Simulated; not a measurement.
Ionisation ladder of osmium, from Os XXIII to Os XLIV. Each ion is in the ground configuration listed by NIST, and IE = E(next ion) - E(this ion). All-electron calculation, non-relativistic Kohn-Sham, TPSS, spin-polarised, spherical densities, point nucleus; open shells are filled with parallel spins first (spin-orbit coupling, left out, can overturn this in heavy ions); meta-GGA in the generalised Kohn-Sham scheme; relativity is left out, which matters for an element this heavy. Program: a radial shooting solver on a logarithmic mesh with Libxc functionals.

| species | configuration | IE, Delta-SCF (eV) | <r> HOMO (bohr) | IE, NIST (eV) | kind | error (eV) |
|---|---|---|---|---|---|---|
| Os XXIII | [Kr] 4d10 4f8 | 649.87 | 0.459 | 670 | theory | -20.1 |
| Os XXIV | [Kr] 4d10 4f7 | 708.26 | 0.448 | 720 | theory | -11.7 |
| Os XXV | [Kr] 4d10 4f6 | 756.27 | 0.441 | 770 | theory | -13.7 |
| Os XXVI | [Kr] 4d10 4f5 | 805.32 | 0.435 | 820 | theory | -14.7 |
| Os XXVII | [Kr] 4d10 4f4 | 855.39 | 0.429 | 870 | theory | -14.6 |
| Os XXVIII | [Kr] 4d10 4f3 | 906.45 | 0.423 | 920 | theory | -13.5 |
| Os XXIX | [Kr] 4d10 4f2 | 958.47 | 0.417 | 970 | theory | -11.5 |
| Os XXX | [Kr] 4d10 4f1 | 1011.4 | 0.412 | 1015 | theory | -3.6 |
| Os XXXI | [Kr] 4d10 | 1271.1 | 0.431 | 1262 | theory | +9.1 |
| Os XXXII | [Kr] 4d9 | 1322.1 | 0.428 | 1311 | theory | +11.1 |
| Os XXXIII | [Kr] 4d8 | 1373.6 | 0.425 | 1364 | theory | +9.6 |
| Os XXXIV | [Kr] 4d7 | 1425.4 | 0.422 | 1420 | theory | +5.4 |
| Os XXXV | [Kr] 4d6 | 1477.5 | 0.419 | 1474 | theory | +3.5 |
| Os XXXVI | [Kr] 4d5 | 1544.8 | 0.415 | 1528 | theory | +16.8 |
| Os XXXVII | [Kr] 4d4 | 1598.9 | 0.412 | 1606 | theory | -7.1 |
| Os XXXVIII | [Kr] 4d3 | 1653.5 | 0.409 | 1660 | theory | -6.5 |
| Os XXXIX | [Kr] 4d2 | 1708.4 | 0.406 | 1720 | theory | -11.6 |
| Os XL | [Kr] 4d1 | 1763.6 | 0.403 | 1776 | theory | -12.4 |
| Os XLI | [Kr] | 1976.3 | 0.413 | 1996 | theory | -19.7 |
| Os XLII | [Ar] 3d10 4s2 4p5 | 2029.2 | 0.410 | 2052 | theory | -22.8 |
| Os XLIII | [Ar] 3d10 4s2 4p4 | 2081.2 | 0.408 | 2112 | theory | -30.8 |
| Os XLIV | [Ar] 3d10 4s2 4p3 | 2151.1 | 0.406 | 2168 | theory | -16.9 |

Reference values: NIST Atomic Spectra Database (exp. = measured, semi-emp. = semi-empirical, theory = theoretical value adopted there). The ionisation energy per charge of the ion left behind rises most, in proportion, at Os XXXI ([Kr] 4d10), from 33.714 to 41.004 eV. Relativity is left out here, which matters for elements this heavy. Open shells are spherical and high-spin; term and fine-structure splittings are not resolved.

Timing: 23 timed runs behind this took 0.12 to 0.19 s of wall time each (median 0.15 s), on one thread (processor not recorded).
